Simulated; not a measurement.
Isolated molecules relaxed with PBE0-D4/def2-TZVP; ΔE leaves out vibrations. CCSD(T)/CBS is the MP2 limit (def2-TZVPP, def2-QZVPP) plus CCSD(T) − MP2 in def2-TZVPP, frozen cores. This one scheme is used for every species. DFT in def2-TZVPP. B3LYP here is the variant with VWN-RPA as its local correlation; programs differ in this. One conformer a species, not always the lowest.

Reaction (ligand exchange at a B–N bond): `CNBN` + `OCF` → `CNBOCF` + NH₃

Problem. Is it downhill or uphill in electronic energy at CCSD(T)/CBS, and by how much? (Estimate.)

Solution. The program gave: Downhill: ΔE = -23.2 kJ/mol.

Problem. What do these levels give: B3LYP-D4, PBE, PBE0, MP2/def2-TZVPP, HF/def2-QZVPP, CCSD/CBS(def2)? (An estimate is asked.)

Solution. The program gave: B3LYP-D4 -20.5, PBE -13.4, PBE0 -13.7, MP2/def2-TZVPP -22.5, HF/def2-QZVPP -19.9, CCSD/CBS(def2) -21.8 kJ/mol.

Largest T1 diagnostic among the species: 0.012.

The D4 term adds −4.2 kJ/mol with B3LYP and −2.4 kJ/mol with PBE0; it sums over pairs of atoms, weighted by their polarisabilities, and B3LYP, whose exchange is more repulsive, gets the larger term.

Wall times of runs on species here (4 to 13 atoms): PBE0-D4/def2-TZVPP single point (4 runs), 0.46 to 3.3 s each; CCSD(T)/def2-TZVPP single point (4 runs), 1.6 s to 2.9 min each. They ran on 2 to 4 threads of various AMD EPYC, Arm Neoverse and Intel Xeon processors (where recorded). Some hosts were shared, and the program was a development build.
